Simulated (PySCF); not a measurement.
Heteroatom series: thiophene-heterole dimer. Gas-phase values, no solvent. One relaxed conformer stands for each flexible species; it need not be the lowest. Strings in code marks are SMILES.

The numbers are results of PySCF with ωB97X-D3(BJ)/def2-TZVP // PBE0-D3(BJ)/def2-SVP, not measurements. All candidates: neutral, multiplicity 1. Excitations are Tamm–Dancoff values on a coarser integration grid. The basis has no diffuse functions, so Rydberg states are missing or too high.

```json
{
 "adiabatic ionisation energy (no zero-point term)": "7.13 eV",
 "hole reorganisation energy (four-point)": "0.396 eV",
 "S1 excitation (TDA)": "4.60 eV"
}
```

**Question.** Say which member has these values.
A. `c1csc(-c2ccc[se]2)c1` (S–C–C–Se torsion 180°)
B. `O=S1(=O)C=CC=C1c1cccs1` (S–C–C–S torsion 180°)
C. `c1c[nH]c(-c2cccs2)c1` (N–C–C–S torsion 0°)
D. `CB1C=CC=C1c1cccs1` (C–C–C–S torsion 5°)

**Answer.** C, `c1c[nH]c(-c2cccs2)c1` (N–C–C–S torsion 0°). The others give `O=S1(=O)C=CC=C1c1cccs1` (S–C–C–S torsion 180°): 8.09 eV, 0.465 eV, 3.78 eV; `c1csc(-c2ccc[se]2)c1` (S–C–C–Se torsion 180°): 7.50 eV, 0.440 eV, 4.31 eV; `CB1C=CC=C1c1cccs1` (C–C–C–S torsion 5°): 7.23 eV, 0.548 eV, 2.49 eV
